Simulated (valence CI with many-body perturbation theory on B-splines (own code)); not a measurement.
Values are calculated unless marked as measured or tabulated.
## Basis-set convergence for At XV

Level of theory: valence CI with perturbative core correlation (CI+MBPT): three valence electrons over a frozen Dirac-Fock core [Xe] 4f14, a basis of 7 s, 7 p, 8 d, 6 f, 4 g, 1 h functions for each j, with the one-electron correlation potential Σ1 (screened to all orders), the two-electron term Σ2, the three-electron term Σ3, Breit, model QED; selected single and double excitations, second order for the rest (own B-spline code, finite nucleus).

No measured spectrum was set against this ion. As an estimate, terms of the open shell hold to 2 to 4 % of their energy, and close levels can change places. The list stops below the first excitations out of the core. Only levels of the ground parity were solved; by the run's estimate the other parity begins above the list, which can be wrong where configurations are misplaced.

The reference run has the lowest level (5d3/2^3) J=3/2 and an ionisation energy of 287.782 eV. Its largest variational space holds 6346 state functions.

Levels are named by their leading jj configuration (3d3/2^4 stands for four electrons in 3d with j = 3/2), which in mixed levels can hold well under half, so a name can repeat and another be missing. Letters in brackets count levels of one name in rising energy.

Changed runs:
A. basis 6 s, 6 p, 5 d, 5 f, 1 g
B. basis 5 s, 5 p, 4 d, 4 f

Excitation energies of the reference run in cm⁻¹, and shifts in cm⁻¹:

```csv
Level,Reference,A,B
(5d3/2^2 5d5/2) J=5/2 [a],31695,-119,-335
(5d3/2^2 5d5/2) J=3/2,41674,-18,+200
(5d3/2^2 5d5/2) J=7/2,44459,-24,+91
(5d3/2^2 5d5/2) J=9/2,47226,+55,+448
(5d3/2^2 5d5/2) J=1/2,48040,-5.0,+315
(5d3/2^2 5d5/2) J=5/2 [b],72659,+39,+438
(5d3/2 5d5/2^2) J=7/2 [a],77836,-24,+102
(5d3/2 5d5/2^2) J=9/2,82567,-47,+135
(5d3/2 5d5/2^2) J=3/2 [a],89381,+19,+230
(5d3/2 5d5/2^2) J=1/2,92845,+58,+582
(5d3/2 5d5/2^2) J=11/2,96577,+93,+839
(5d3/2 5d5/2^2) J=5/2 [a],99275,+117,+833
Ionisation energy (eV),287.782,-0.039,-0.090
```

Timing: 3 timed runs behind this needed 78 to 98 s of wall time each, on one thread of Arm Neoverse N1. The hosts were shared, so the times are rough.
